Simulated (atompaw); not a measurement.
## Scattering properties, PAW (atompaw) potential for gallium

gallium (Ga), PAW, made with atompaw 4.2.0.5 (LDA (PW92), scalar-relativistic). Core [Ar], reference 3d10 4s2 4p1. Waves: 4s (bound): rc 2.10 bohr; 4s channel at 0.05 Ry: rc 2.10 bohr; 4p (bound): rc 2.10 bohr; 4p channel at 2.95 Ry: rc 2.10 bohr; 3d (bound): rc 1.25 bohr; 3d channel at -1.05 Ry: rc 1.25 bohr; 4f channel at -0.2 Ry: rc 2.10 bohr; 4f channel at 0.1 Ry: rc 2.10 bohr. Local part: troulliermartins scheme with l = 4 at -0.5 Ry, radius 2.00 bohr. Core correction: smooth core density matched at 2.10 bohr. Augmentation charge: sinc compensation charge, radius 1.75 bohr; PAW radius 2.10 bohr; waves and projectors: custom polynom vanderbiltortho.

The phase is arctan(r·u′/u) with u = r·R(r), unwrapped; energies in Ry, scanned from -3 to 5 Ry. A pole is an energy at which the radial function vanishes at the test radius. The pseudo phase is shifted by a multiple of π to meet the all-electron one at the reference energy, and phase errors are pseudo minus all-electron; the curves can meet again beyond the range given. Levels narrower than the energy grid can be missing from the lists of poles.

```csv
channel,radius (bohr),reference energy (Ry),"poles, all-electron","poles, pseudo",unbroken range about the reference energy with phases within 0.05 rad,phase error 1 Ry above the reference energy (rad)
s,2.10,-0.67,2.03,"1.26, 2.05",below 1.2,-0.000
p,2.10,-0.20,3.44,3.44,the whole range,-0.001
d,2.10,-1.43,-1.30,-1.30,the whole range,+0.000
f,2.10,-0.20,none,none,the whole range,+0.000
```

Phases in the p channel:

| E (Ry) | all-electron | pseudo |
| --- | --- | --- |
| -3.00 | 1.258 | 1.257 |
| -2.76 | 1.242 | 1.241 |
| -2.52 | 1.222 | 1.222 |
| -2.28 | 1.200 | 1.199 |
| -2.04 | 1.173 | 1.172 |
| -1.80 | 1.141 | 1.140 |
| -1.56 | 1.100 | 1.100 |
| -1.32 | 1.049 | 1.049 |
| -1.08 | 0.983 | 0.982 |
| -0.84 | 0.893 | 0.892 |
| -0.60 | 0.767 | 0.766 |
| -0.36 | 0.584 | 0.584 |
| -0.12 | 0.320 | 0.320 |
| 0.12 | -0.033 | -0.033 |
| 0.36 | -0.414 | -0.414 |
| 0.60 | -0.732 | -0.732 |
| 0.84 | -0.958 | -0.959 |
| 1.08 | -1.114 | -1.114 |
| 1.32 | -1.223 | -1.224 |
| 1.56 | -1.303 | -1.303 |
| 1.80 | -1.363 | -1.364 |
| 2.04 | -1.411 | -1.411 |
| 2.28 | -1.450 | -1.450 |
| 2.52 | -1.482 | -1.482 |
| 2.76 | -1.509 | -1.509 |
| 3.00 | -1.533 | -1.533 |
| 3.24 | -1.554 | -1.555 |
| 3.48 | -1.574 | -1.574 |
| 3.72 | -1.592 | -1.592 |
| 3.96 | -1.609 | -1.609 |
| 4.20 | -1.625 | -1.626 |
| 4.44 | -1.641 | -1.642 |
| 4.68 | -1.656 | -1.659 |
| 4.92 | -1.672 | -1.676 |

Run time: the atompaw run behind this took 5.4 s (wall time) on one thread (processor not recorded).
